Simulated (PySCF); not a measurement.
An unknown gives this computed stick spectrum. Computed with TDDFT CAM-B3LYP/def2-SVPD, vertical, gas phase, core orbitals frozen in the response (PySCF). Geometries: GFN2-xTB, one conformer each.

```tsv
state	E (eV)	f
S1	6.17	0.106
S2	6.46	0.037
S3	6.61	0.021
S4	7.26	0.027
S5	7.28	0.023
S6	7.34	0.020
S7	7.57	0.012
S8	7.87	0.021
```

Triplets computed (Tamm–Dancoff): 5.17, 5.48, 6.23 eV.

**Question.** Which structure fits? All have the formula C5H11OP.
A. `CC[C@H]1C[P@H](=O)C1`
B. `CC[C@@H]1CC[P@@H]1=O`
C. `OCPC1CCC1`
D. `CC(C)P1(=O)CC1`

**Answer.** C. Its S1, at 6.17 eV, is the lowest among the candidates; the nearest of the others has S1 at 6.51 eV. S1 is HOMO→LUMO (82%). Löwdin shares by element: HOMO phosphorus 58%, carbon 20% or more, hydrogen 6% or more (atoms not listed hold the other 16%); LUMO oxygen 22%, phosphorus 18%, carbon 17% or more, hydrogen 14% or more (atoms not listed hold the other 29%). At the same level the other candidates give, for their lowest levels:
- `CC[C@@H]1CC[P@@H]1=O`: 7.10 eV (f 0.020); 7.13 eV (f 0.003); 7.46 eV (f 0.013); 7.49 eV (f 0.007); 7.66 eV (f 0.051); T1 6.68 eV; HOMO -9.06, LUMO 1.20 eV
- `CC[C@H]1C[P@H](=O)C1`: 7.12 eV (f 0.004); 7.19 eV (f 0.005); 7.34 eV (f 0.005); 7.65 eV (f 0.038); 7.68 eV (f 0.001); T1 6.85 eV; HOMO -9.11, LUMO 1.17 eV
- `CC(C)P1(=O)CC1`: 6.51 eV (f 0.013); 7.12 eV (f 0.009); 7.27 eV (f 0.024); 7.34 eV (f 0.055); 7.42 eV (f 0.015); T1 6.11 eV; HOMO -8.37, LUMO 1.10 eV

Conformer computed: `[OH:1][CH2:2][PH:3][CH:4]1[CH2:5][CH2:6][CH2:7]1`: O1–C2–P3–C4 -168°, C2–P3–C4–C5 60°, H–O1–C2–P3 -61°.

Cost: 4 timed runs behind this (TDDFT CAM-B3LYP/def2-SVPD; inputs of 18 atoms) took 64 s to 2.1 min of wall time each, on one thread of Arm Neoverse V1 (where recorded). Some hosts were shared, so the times are rough.
